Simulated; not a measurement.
Results of a calculation; reference values are marked as such.
Isoelectronic series with 22 electrons, all held in the configuration [Ar] 3d2 4s2, which need not be the ground one along the series. Code: a radial shooting solver on a logarithmic mesh with Libxc functionals. Model: Dirac Kohn-Sham, BLYP, spin-unpolarised, spherical densities, finite nucleus; open shells fill j = l - 1/2 first; Fermi nuclear charge, rms radius of each element as measured or else 0.836 A^(1/3) + 0.57 fm. Total energies (hartree) and orbital eigenvalues (hartree):

ion    E (hartree)      3d3/2      4s1/2      3p3/2      3p1/2
Ti      -853.84179   -0.15255   -0.15924   -1.41063   -1.43497
Zn8+   -1767.37014   -7.83406   -4.65935  -10.53871  -10.68339
Sr16+  -3034.91811  -23.09625  -13.50984  -27.17871  -27.67418
Pd24+  -4668.28059  -45.63932  -26.63782  -51.09573  -52.37064
Xe32+  -6684.43581  -75.47937  -44.16912  -82.32731  -85.09257
Sm40+   -9106.1280  -112.6951  -66.30798  -120.9648  -126.3224
Yb48+  -11963.5179  -157.4018  -93.33735  -167.1334  -176.7237
Pt56+  -15296.8048  -209.7446  -125.6382  -220.9871  -237.1974
Rn64+  -19159.7611  -269.8975  -163.7203  -282.7084  -308.9781
Pu72+  -23626.9864  -338.0613  -208.2801  -352.5064  -393.7990
No80+  -28806.0324  -414.4620  -260.2968  -430.6140  -494.1881
Ds88+  -34850.5194  -499.3514  -321.1317  -517.2889  -614.0095
Og96+  -42004.1953  -592.9962  -392.8128  -612.8003  -759.5955

3d3/2 drops below 4s1/2 between Ti and Zn8+.

Timing: 13 timed runs behind this needed 0.08 to 0.1 s of wall time each (median 0.08 s), on one thread (processor not recorded).
